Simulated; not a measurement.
The dubnium ion Db3.5+, configuration [He] 2s2 2p5.5 3s2 3p6 3d10 4s2 4p6 4d10 4f14 5s2 5p6 5d10 5f14 6s2 6p6 6d2 (fractional occupations, a model configuration). Calculated with a radial shooting solver on a logarithmic mesh with Libxc functionals: non-relativistic Kohn-Sham, r2SCAN, spin-unpolarised, spherical densities, point nucleus; meta-GGA in the generalised Kohn-Sham scheme; relativity is left out, which matters for an element this heavy.

Unscreened Slater integrals over Kohn-Sham orbitals (cm^-1).

| integral | value |
|---|---|
| F0(6d,6d) | 104260 |
| F2(6d,6d) | 56483 |
| F4(6d,6d) | 38093 |
| F0(6d,6p) | 115920 |
| F2(6d,6p) | 60119 |
| G1(6d,6p) | 72215 |
| G3(6d,6p) | 45471 |
| F0(6d,5f) | 129400 |
| F2(6d,5f) | 38307 |
| F4(6d,5f) | 19031 |
| G1(6d,5f) | 13674 |
| G3(6d,5f) | 12133 |
| G5(6d,5f) | 9718.5 |
| F0(6d,6s) | 119230 |
| G2(6d,6s) | 51086 |
| F0(6p,6p) | 134160 |
| F2(6p,6p) | 74082 |
| F0(6p,5f) | 159610 |
| F2(6p,5f) | 59799 |
| G2(6p,5f) | 26259 |
| G4(6p,5f) | 21204 |
| F0(6p,6s) | 139980 |
| G1(6p,6s) | 97520 |
| F0(5f,5f) | 240070 |
| F2(5f,5f) | 121810 |
| F4(5f,5f) | 80785 |
| F6(5f,5f) | 59846 |
| F0(5f,6s) | 171470 |
| G3(5f,6s) | 29723 |
| F0(6s,6s) | 146880 |

Derived for the open shells (J is the average intra-shell exchange parameter used in DFT+U). 6d: Racah B = F2/49 - 5 F4/441 = 720.8 cm^-1, C = 35 F4/441 = 3023 cm^-1, C/B = 4.19, F4/F2 = 0.674, J = (F2 + F4)/14 = 6755 cm^-1.

The run behind this took 0.09 s on one thread (processor not recorded).
